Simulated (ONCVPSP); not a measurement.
neptunium (Np): from the effect back to the setting (ONCV)

Base potential:

ONCVPSP 4.0.1 input, shortened (lines: element, Z, core and valence counts, functional; n l f; lmax; l rc ep ncon nbas qcut; lloc lpopt rc5 dvloc0; l nproj debl; icmod fcfact rcfact), PBE, scalar-relativistic:

```
  Np 93.00   13    5        4      upf
    1    0    2.00
    2    0    2.00
    2    1    6.00
    3    0    2.00
    3    1    6.00
    3    2   10.00
    4    0    2.00
    4    1    6.00
    4    2   10.00
    4    3   14.00
    5    0    2.00
    5    1    6.00
    5    2   10.00
    5    3    3.50
    6    0    2.00
    6    1    6.00
    6    2    1.50
    7    0    2.00
    3
    0    2.05    0.00    3    6    5.50
    1    1.95    0.00    4    9    4.20
    2    2.75    0.00    4    7    3.30
    3    1.25    0.00    4    7    9.30
    4    5    1.10    3.00
    0    2    0.60
    1    1    0.80
    2    2    0.60
    3    1    0.90
    1    0.75    0.00
```

Cutoffs, loose and tight: the cutoffs (Ha) at which the residual kinetic energy of the hardest occupied pseudo-wave falls to 1 and 0.1 mHa per electron. They do not see the model core or the augmentation charge, which bear on the density cutoff. Test errors are all-electron minus pseudo excitation energies from the reference, over the configurations 5f4 6s2 6p6 6d1 7s2; 5f4 6s2 6p6 6d1 7s1; 5f4 6s2 6p6 6d1 7s0; 5f4 6s2 6p6 6d1 7s0 7p1; variants that change the core or the reference have their own tests.

Only the scale of all radii but the core radius (base = 1) is moved (2 further runs of the sweep failed or gave no value and are left out):

```csv
scale of all radii but the core radius (base = 1),"cutoff, loose","cutoff, tight",bound ghosts,largest test error (meV)
0.92,126 Ha,151 Ha,"s, p",-48 over the solved tests; 1 of 4 tests not solved or not reliable
1,101 Ha,127 Ha,"s, p",-49 over the solved tests; 1 of 4 tests not solved or not reliable
1.08,63 Ha,109 Ha,"s, p",-66 over the solved tests; 1 of 4 tests not solved or not reliable
1.25,40 Ha,58 Ha,s,+506 over the solved tests; 1 of 4 tests not solved or not reliable
1.33,38 Ha,43 Ha,none,+294
```

Q: One more run gave cutoff, loose: 43 Ha; cutoff, tight: 88 Ha; bound ghosts: s, p; largest test error (meV): +19 over the solved tests; 1 of 4 tests not solved or not reliable. Which value of the scale of all radii but the core radius (base = 1) was used?

A: 1.17. The loose cutoff moves one way along this sweep, from 126 Ha at 0.92 to 38 Ha at 1.33, which places the run between 1.08 and 1.25.

Cost: 7 timed runs behind this took 6.2 to 7.3 s of wall time each (median 6.4 s), on one thread (processor not recorded).
